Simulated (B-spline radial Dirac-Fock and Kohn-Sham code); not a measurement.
## X-ray scattering factor of Db³⁵⁺

System: Db³⁵⁺ in the configuration 1s2 2s2 2p6 3s2 3p6 3d10 4s2 4p6 4d10 4f14 5s2 5p6 5d2 (predicted ground configuration).

The run's input, task.json:

```json
{"items": [{
  "Z": 105,
  "q": 35,
  "cfg": [[1, 0, 2], [2, 0, 2], [2, 1, 6], [3, 0, 2], [3, 1, 6], [3, 2, 10], [4, 0, 2], [4, 1, 6], [4, 2, 10], [4, 3, 14], [5, 0, 2], [5, 1, 6], [5, 2, 2]],
  "A": 268,
  "rrms": 5.9599,
  "do": ["scatter"],
  "s": [0.0, 0.03, 0.04, 0.06, 0.07, 0.09, 0.12, 0.15, 0.19, 0.24, 0.3, 0.39, 0.49, 0.63, 0.8, 1.02, 1.3, 1.66, 2.12, 2.7, 3.44, 4.38, 5.58],
  "pz": [0, 0.1, 0.14, 0.2, 0.28, 0.4, 0.56, 0.79, 1.1, 1.6, 2.2, 3.1, 4.4, 6.3, 8.9, 13.0, 18.0, 25.0, 35.0, 50.0, 70.0],
  "hv_scatter": [8047.8, 10000, 17479.3, 20000, 50000, 100000, 200000, 1000000]
}]}
```

Launch: `python xray_run.py task.json out`

Calculated with an atomic code on a B-spline grid, using relativistic Hartree-Fock (Dirac-Fock) wave functions, averaged over the configuration. f₀ is the Fourier transform of the spherical electron density, S the Waller-Hartree incoherent function, and s = sin θ/λ.

| s (Å⁻¹) | f₀ | S |
| --- | --- | --- |
| 0 | 70.000 | 0.000 |
| 0.03 | 69.958 | 0.036 |
| 0.04 | 69.925 | 0.063 |
| 0.06 | 69.831 | 0.142 |
| 0.07 | 69.770 | 0.193 |
| 0.09 | 69.620 | 0.318 |
| 0.12 | 69.327 | 0.561 |
| 0.15 | 68.954 | 0.867 |
| 0.19 | 68.337 | 1.368 |
| 0.24 | 67.382 | 2.126 |
| 0.3 | 65.991 | 3.197 |
| 0.39 | 63.477 | 5.042 |
| 0.49 | 60.229 | 7.285 |
| 0.63 | 55.221 | 10.522 |
| 0.8 | 49.019 | 14.376 |
| 1.02 | 41.658 | 19.073 |
| 1.3 | 34.043 | 24.323 |
| 1.66 | 26.831 | 29.726 |
| 2.12 | 20.506 | 35.356 |
| 2.7 | 15.777 | 41.485 |
| 3.44 | 12.692 | 47.871 |
| 4.38 | 9.955 | 53.378 |
| 5.58 | 7.148 | 57.729 |

f₀ starts at the number of electrons, 70, and has fallen to half at s ≈ 1.26 Å⁻¹. The sum of ⟨r²⟩ over the electrons is 6.397 bohr².
